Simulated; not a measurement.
Species: Ds. Configuration: [Rn] 5f14 6d9 7s1 (a chosen configuration; the ground configuration is not known). All-electron calculation, scalar-relativistic Kohn-Sham, exchange-only LDA, spin-polarised, spherical densities, point nucleus; open shells are filled with parallel spins first (spin-orbit coupling, left out, can overturn this in heavy ions). Program: a radial shooting solver on a logarithmic mesh with Libxc functionals.

X-ray form factor f0, the Fourier transform of the density (f0(0) = 110):

sin(theta)/lambda (1/angstrom),f0 (electrons)
0.05,108.566
0.1,104.794
0.15,99.765
0.2,94.370
0.25,89.087
0.3,84.103
0.4,75.188
0.5,67.602
0.6,61.167
0.8,51.034
1,43.620
1.25,36.915
1.5,31.887
2,24.082

Run time: the run behind this needed 0.56 s on one thread of Arm Neoverse N1. The host was shared with other jobs.
